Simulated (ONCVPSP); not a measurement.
# Building the ONCV potential for Sb (Z = 51) (LDA (Perdew-Wang 92), fully relativistic).

* Element: antimony (Sb)
* Generator: ONCVPSP 4.0.1
* Type: optimised norm-conserving Vanderbilt (ONCV)
* Functional: LDA (Perdew-Wang 92)
* Relativity: fully relativistic
* Frozen core: [Kr]
* Valence charge: 15
* Reference configuration: 4d10 5s2 5p1 (charge +2)
* Partial waves: 5s: rc 1.45 bohr, ncon 4, nbas 7, qcut 5.5 1/bohr, 3 projectors, debl 1.2 Ha; 5p: rc 2.05 bohr, ncon 3, nbas 6, qcut 3.6 1/bohr, 2 projectors, debl 1.7 Ha; 4d: rc 0.95 bohr, ncon 4, nbas 8, qcut 9.5 1/bohr, 2 projectors, debl 0.4 Ha
* Local potential: polynomial inside 0.90 bohr (lpopt 5, dvloc0 0 Ha)
* Core correction: Teter function, fcfact 2.5, rcfact 1

Open shells are filled in proportion to 2j + 1.

Problem. Is a potential produced?

Solution. No. ONCVPSP 4.0.1 stopped with "optimize: ERROR ps0norm > uunorm, code will stop": the continuity conditions at rc already need more norm inside rc than the all-electron wave has, so norm conservation cannot be met. It happened in the s channel.

Time and hardware: the ONCVPSP run behind this lasted 0.38 s of wall time on one thread (processor not recorded).
